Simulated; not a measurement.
Reactions of `[CH3][Al]([CH3])[OH]`.

Gas-phase electronic energies from the program, PBE0-D4/def2-TZVP geometries. CCSD(T)/CBS adds triple-zeta CCSD(T) − MP2 to the extrapolated MP2 energy (def2 sets, frozen cores). This one scheme is used for every species. DFT in def2-TZVPP. B3LYP here is the variant with VWN-RPA as its local correlation; programs differ in this. For Ga, Se outer-core shells are correlated without core-valence functions, which leaves a few kJ/mol of doubt a bond. Scalar relativity is left out up to krypton. Each species was taken in one conformer, which may not be the lowest. Close contacts that the SMILES don't draw, and that count in the energies: Ga···O 2.18 Å in `C=C(O)[Se][GaH2]`; Ga···O 2.10 Å in `[CH3][Al]([OH])[Se][GaH2]`.

```tsv
reaction	ωB97M-V (kJ/mol)	B3LYP-D4 (kJ/mol)	B2PLYP (kJ/mol)	HF/CBS(def2) (kJ/mol)	CCSD(T)/CBS(def2) (kJ/mol)
`[CH3][Al]([CH3])[OH]` + `CBC[SiH2]C` → `C[SiH2][Al]([CH3])[OH]` + `CBCC`	76	67	70	65	70
`[CH3][Al]([CH3])[OH]` + `OB(O)S` → `[CH3][Al]([OH])[OH]` + `CB(O)S`	-27	-30	-31	-28	-32
`[CH3][Al]([CH3])[OH]` + `C[SiH](F)F` → `[CH3][Al]([CH3])[F]` + `C[SiH](O)F`	-10	-10	-9	-10	-9
`[CH3][Al]([CH3])[OH]` + `C=C(O)[Se][GaH2]` → `[CH3][Al]([OH])[Se][GaH2]` + `C=C(C)O`	-180	-174	-178	-202	-183
`[CH3][Al]([CH3])[OH]` + `C[NH][AlH2]` → `C[N](C)[AlH2]` + `[CH3][AlH][OH]`	73	69	72	68	72
`[CH3][Al]([CH3])[OH]` + `C#CCC` → `C#[C][Al]([CH3])[CH3]` + ethanol	141	143	144	136	142
```

Largest T1 diagnostic: 0.012, for `OB(O)S`.

Wall-clock times of runs on species here (7 to 16 atoms): PBE0-D4/def2-TZVPP single point (19 runs), 1.4 to 8.5 s each on 2 to 4 threads, plus one NVIDIA H100 GPU for one of the runs; PBE0-D4/def2-TZVP vibrational analysis (17 runs), 60 s to 5.2 min each on 2 to 4 threads, plus one NVIDIA H100 GPU for one of the runs. They ran on various AMD EPYC, Arm Neoverse and Intel Xeon processors (where recorded). Some hosts and some GPUs were shared, and the program was a development build.
